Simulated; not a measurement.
Final energies of OTi ([O]=[Ti]) in kcal/mol relative to the state "triplet", each level at its own relaxed geometry (unnamed code in def2-TZVP; open shells unrestricted; singlets unrestricted at PBE, unrestricted at r2SCAN, unrestricted at B3LYP (VWN5), unrestricted at PBE0). An optimiser finds the nearest stationary point, so a lower structure may exist.

A dagger marks a broken-symmetry M_S = 0 solution, which mixes the singlet with higher spin states; where it is the zero, the whole column rests on it.

The multiplicity alone is fixed; the levels may sit in different spatial states of the open shells.

The structure taken as zero, at PBE0/def2-TZVP:

```xyz
2

Ti     0.0400    -0.0457    -0.7974
O     -0.0400     0.0457     0.7974
```
Charge 0, spin multiplicity 3.

```csv
state,ends at PBE0 as,PBE,r2SCAN,B3LYP (VWN5),PBE0
triplet,bonds of the start (C∞v),0.0,0.0,0.0,0.0
singlet,bonds of the start (C∞v),7.4†,10.7†,5.8†,7.7†
quintet,bonds of the start (C∞v),83.1,73.4,70.8,69.0
```

singlet at PBE0: With <S²> = 1.00, this M_S = 0 solution mixes singlet and triplet and is not a pure singlet.
